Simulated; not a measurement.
Reactions of `CC(Cl)I`.

Calculated with an electronic-structure code (gas phase, PBE0-D4/def2-TZVP geometries, no zero-point term in ΔE). CCSD(T)/CBS adds triple-zeta CCSD(T) − MP2 to the extrapolated MP2 energy (def2 sets, frozen cores). This one scheme is used for every species. def2 core potentials past Kr. For I, In outer-core shells are correlated without core-valence functions, which leaves a few kJ/mol of doubt a bond. Each species was taken in one conformer, which may not be the lowest. Close contacts that the SMILES don't draw, and that count in the energies: Cl···B 2.13 Å in `BC(C)Cl`.

Problem. Order these by ΔE at CCSD(T)/CBS, lowest first. (Best estimate.)
A. `CC(Cl)I` + `C[N](C)[In]([OH])[O][SiH3]` → `C[O][In]([O][SiH3])[N](C)C` + `ClCI`
B. `CC(Cl)I` + BH₃ → `BC(C)Cl` + HI
C. `CC(Cl)I` + H₂O → `OC(Cl)I` + CH₄

Solution. B (-66.4 kJ/mol), C (+38.9 kJ/mol), A (+79.2 kJ/mol).

Largest T1 diagnostic: 0.015, for `C[O][In]([O][SiH3])[N](C)C`.

Wall times of runs on species here: PBE0-D4/def2-TZVP relaxation (10 runs), 0.8 to 80 s each. They ran on 2 to 4 threads of various AMD EPYC and Arm Neoverse processors (where recorded), plus one NVIDIA H100 GPU for 2 of the runs. Some shared hosts and GPUs; development build.
